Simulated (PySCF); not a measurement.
A spin–spin coupling run with PySCF 2.14.0 with density-fitted response routines (density fitting, non-relativistic, gas phase) on C(GeH3)4:

```
$ OMP_NUM_THREADS=1 python probes_run.py task.json out

{"job": {"kind": "j", "xc": "PBE", "basis": "pcJ-1"}, "charge": 0, "multiplicity": 1}
C     -0.002092    -0.000552     0.002280
Ge     0.625061     1.296482    -1.338616
Ge    -0.022813    -1.804667    -0.783149
Ge     1.209101     0.023825     1.553159
Ge    -1.819034     0.484841     0.582217
H     -0.318238     1.282398    -2.557994
H      2.049993     0.924941    -1.795327
H      0.640357     2.711257    -0.726164
H     -0.962465    -1.831020    -2.004927
H     -0.523534    -2.821230     0.262198
H      1.400262    -2.193942    -1.230676
H      2.632974    -0.366101     1.108506
H      0.718555    -0.982826     2.613068
H      1.241623     1.437061     2.168449
H     -1.804253     1.891883     1.212427
H     -2.771711     0.480511    -0.629941
H     -2.322327    -0.533464     1.624740
```

Hardware: 1 thread of an Intel Xeon, shared host. The job also computes field gradients.

Task: How large is the calculation?

Result: 146 electrons, 311 basis functions and 1711 auxiliary functions.

Task: How long does it take, and how much memory does it need?

Result: 4.1 min of wall time, with 13 SCF cycles; peak memory 1.4 GiB. Times on a shared host scatter by some tens of per cent.

Task: And these other runs on the same molecule and hardware: GIAO shielding at B3LYP/pcSseg-1 (pcSseg-2 on Ge); GIAO shielding at PBE/pcSseg-1 (pcSseg-2 on Ge); GIAO shielding at PBE0/pcSseg-1 (pcSseg-2 on Ge)?

Result: B3LYP/pcSseg-1 (pcSseg-2 on Ge): 329 functions, 5.1 min; PBE/pcSseg-1 (pcSseg-2 on Ge): 329 functions, 6.4 min; PBE0/pcSseg-1 (pcSseg-2 on Ge): 329 functions, 6.4 min.
